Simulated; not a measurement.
The francium ion Fr2+, configuration [Hg] 6p5.

Calculated with a radial shooting solver on a logarithmic mesh with Libxc functionals: Dirac Kohn-Sham, XLYP, spin-unpolarised, spherical densities, point nucleus; open shells fill j = l - 1/2 first.

Energy parts (Ry):
total: -48660.5263
kinetic: 58069.1323
electron-nucleus: -124202.1309
Hartree: 18342.4297
exchange-correlation: -869.9574

Orbitals (lengths in bohr, moments of r in powers of bohr):
orbital  occ.  eigenvalue (Ry)      <r>      <r^2>
1s1/2       2        -7441.153  0.01479  0.0003051
2s1/2       2        -1360.798  0.06144   0.004539
2p1/2       2        -1309.511  0.05010   0.003164
2p3/2       4        -1095.536  0.05966   0.004337
3s1/2       2        -336.4461   0.1598    0.02936
3p1/2       2        -313.2449   0.1506    0.02654
3p3/2       4        -264.6908   0.1679    0.03276
3d3/2       4        -227.3166   0.1453    0.02477
3d5/2       6        -217.2039   0.1505    0.02644
4s1/2       2        -82.23715   0.3499     0.1383
4p1/2       2        -71.98553   0.3495     0.1391
4p3/2       4        -59.70108   0.3850     0.1684
4d3/2       4        -43.19292   0.3850     0.1710
4d5/2       6        -40.90886   0.3960     0.1807
4f5/2       6        -19.32715   0.3945     0.1839
4f7/2       8        -18.76706   0.4002     0.1892
5s1/2       2        -17.38133   0.7502     0.6296
5p1/2       2        -13.62001   0.7890     0.6998
5p3/2       4        -10.98371   0.8717     0.8541
5d3/2       4         -5.57126    1.015      1.177
5d5/2       6         -5.20525    1.048      1.254
5f5/2       0         -0.50852    3.016      11.71
5f7/2       0         -0.49788    3.120      12.46
6s1/2       2         -3.18319    1.739      3.381
6p1/2       2         -2.21709    1.988      4.451
6p3/2       3         -1.84765    2.235      5.623
7s1/2       0         -0.91033    4.078      18.43

The highest occupied level is 6p3/2 at -25.139 eV. For comparison, the ionisation energy in NIST's Atomic Spectra Database is 34 eV (semi-empirical). In exact Kohn-Sham theory the highest level is minus the ionisation energy, but local and semilocal functionals leave it too shallow, through self-interaction and a potential that decays too fast; potentials with the right tail come closer. The density falls to 0.001 e/bohr^3 at r = 3.99 bohr.

Beside tabulated values, note that spin-unpolarised runs miss the spin-polarisation part of the exchange energy of open shells.

Time and hardware: the run behind this took 0.29 s on one thread (processor not recorded).
